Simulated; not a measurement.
The gradient vanishes at this geometry of Na(OH) (point group Cs).

```xyz
3

Na    -1.0719    -0.7326    -0.8971
O      0.3739    -0.0595     0.2882
H      0.6981     0.7921     0.6089
```
Charge 0, spin multiplicity 1.

Task: Minimum or saddle, according to PBE/def2-TZVP, restricted?

Result: Minimum. Modes (cm⁻¹): 234, 539, 3792.
